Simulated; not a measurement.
Reactions of C₂H₉NSSi, SMILES `C[SiH](N)CS`.

Gas-phase electronic energies from the program, PBE0-D4/def2-TZVP geometries. CCSD(T)/CBS adds triple-zeta CCSD(T) − MP2 to the extrapolated MP2 energy (def2 sets, frozen cores). This one scheme is used for every species, atoms too. Open shells (•) are unrestricted, without spin–orbit coupling. Spin–orbit coupling would lower the free atoms: a little for C, S, Si. For Br outer-core shells are correlated without core-valence functions, so the limit isn't a true one: a few kJ/mol of doubt a bond, and 10 to 20 or more in all where bonds break to atoms. Scalar relativity is left out up to krypton. One conformer a species, not always the lowest.

Task: Order these by ΔE at CCSD(T)/CBS, lowest first. (Best estimate.)
A. `C[SiH](N)CS` → `CN[SiH](C)S`
B. `C[SiH](N)CS` + H₂O → `C[SiH](O)CS` + NH₃
C. `C[SiH](N)CS` → `C[Si](C)(N)S`
D. `C[SiH](N)CS` + NH₃ → `C[SiH](N)N` + CH₃SH
E. `C[SiH](N)CS` → 2 C• + 9 H• + N• + S• + Si•
F. `C[SiH](N)CS` + `FCS` → `FCSCS` + `C[SiH2]N`
G. `C[SiH](N)CS` + `[AlH3]` → `C[SiH](N)[CH2][AlH2]` + H₂S
H. `C[SiH](N)CS` + HBr → `C[SiH](N)Br` + CH₃SH

Result: C (-127.0 kJ/mol), H (-110.8 kJ/mol), G (-67.1 kJ/mol), D (-56.7 kJ/mol), B (-44.3 kJ/mol), A (-35.0 kJ/mol), F (+44.4 kJ/mol), E (+4965.7 kJ/mol).

Largest T1 diagnostic: 0.012, for Si•.

Wall-clock times of runs on species here (2 to 15 atoms): PBE0-D4/def2-TZVP relaxation (16 runs), 0.6 s to 2.1 min each; PBE0-D4/def2-TZVP vibrational analysis (13 runs), 0.8 s to 5 min each. They ran on 2 to 4 threads of various AMD EPYC, Arm Neoverse and Intel Xeon processors (where recorded). Some hosts were shared, so the times are rough. The program was a development build.
